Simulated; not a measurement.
The gradient vanishes at this geometry of Mo(O)Cl3.

```xyz
5

Mo     0.3926    -0.1804     0.0994
O      1.8105    -0.8080    -0.5025
Cl     0.7668     1.2349     1.8438
Cl    -1.3327     1.1476    -1.0564
Cl    -1.6372    -1.3942    -0.3842
```
Charge 0, spin multiplicity 4.

### Question
Is this stationary point a minimum or a saddle point for r2SCAN/def2-TZVP with def2 ECPs, unrestricted as run? Give the evidence from the Hessian.

### Answer
Minimum. Modes (cm⁻¹): 44, 101, 144, 179, 212, 260, 325, 411, 1038. At this level the state lies 260.0 kJ/mol above the end found at multiplicity 2. At this point <S²> = 3.77. Spin–orbit coupling is left out, which matters for heavy atoms.
